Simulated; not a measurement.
Calculated with an electronic-structure code (gas phase, PBE0-D4/def2-TZVP geometries, no zero-point term in ΔE). CCSD(T)/CBS is the MP2 limit (def2-TZVPP, def2-QZVPP) plus CCSD(T) − MP2 in def2-TZVPP, frozen cores. Scalar relativity is left out up to krypton. Each species was taken in one conformer, which may not be the lowest.

Consider the redistribution: `F[Si]1(F)CO1` + `NC[O][ZnH]` → `N[Si]1(F)CO1` + `FC[O][ZnH]`.

`F[Si]1(F)CO1`:

Cartesian coordinates in Å:
```
F -1.260 -1.503 -0.882
Si -0.335 -0.247 -0.696
F -0.530 0.627 -1.988
C 0.254 0.361 0.863
O 1.150 -0.442 -0.093
H 0.096 -0.169 1.799
H 0.625 1.374 0.998
```

`NC[O][ZnH]`:

```xyz
9

N     0.384    1.195   -0.090
C    -0.334    0.420    0.882
O    -0.562   -0.928    0.589
Zn   -0.027   -1.735   -0.902
H     1.334    0.882   -0.236
H    -0.102    1.286   -0.973
H    -1.301    0.913    1.040
H     0.227    0.483    1.824
H     0.382   -2.518   -2.133
```

`N[Si]1(F)CO1`:

Z-matrix (Å, degrees):
```
Si
F 1 1.585
C 1 1.788 2 119.8
N 1 1.676 2 105.9 3 159.7
O 1 1.625 2 119.7 3 -61.7
H 3 1.088 1 122.7 2 -9.9
H 3 1.088 1 123.7 2 157.8
H 4 1.004 1 123.0 2 170.0
H 4 1.004 1 122.8 2 -14.7
```

`FC[O][ZnH]`:

Cartesian coordinates in Å:
```
F -1.109 0.453 0.550
C 0.046 -0.273 0.971
O 0.861 -0.440 -0.082
Zn 0.217 0.295 -1.608
H 0.490 0.338 1.767
H -0.343 -1.219 1.369
H -0.162 0.845 -2.967
```

| species | CCSD(T)/CBS(def2) energy (Eh) |
| --- | --- |
| `F[Si]1(F)CO1` | -603.20958 |
| `NC[O][ZnH]` | -1949.30893 |
| `N[Si]1(F)CO1` | -559.29942 |
| `FC[O][ZnH]` | -1993.20269 |

(1) Work out ΔE.

Largest T1 diagnostic among the species: 0.016.

## Answers

(1) ΔE = (-559.29942) + (-1993.20269) − (-603.20958) − (-1949.30893) = 0.01640 Eh = +43.1 kJ/mol.

In def2-TZVPP, CCSD(T) changes the Hartree–Fock value by +13.9 kJ/mol (the triples alone add +1.4 kJ/mol) and MP2 by +19.6 kJ/mol. From PBE to PBE0 (25 % exact exchange), in def2-TZVPP and without D4, ΔE moves by −3.2 kJ/mol.

Wall times of runs on species here (7 to 9 atoms): PBE0-D4/def2-TZVPP single point (4 runs), 1.9 to 3.2 s each on 2 to 4 threads; MP2/def2-QZVPP single point (2 runs), 15 to 18 s each on 2 threads; PBE0-D4/def2-TZVP relaxation (4 runs), 22 to 61 s each on 2 to 4 threads; CCSD(T)/def2-TZVPP single point (2 runs), 36 to 50 s each on 2 threads; PBE0-D4/def2-TZVP vibrational analysis (2 runs), 63 to 89 s each on 2 threads. They ran on various Arm Neoverse and Intel Xeon processors. The hosts were shared with other jobs. The program was a development build.
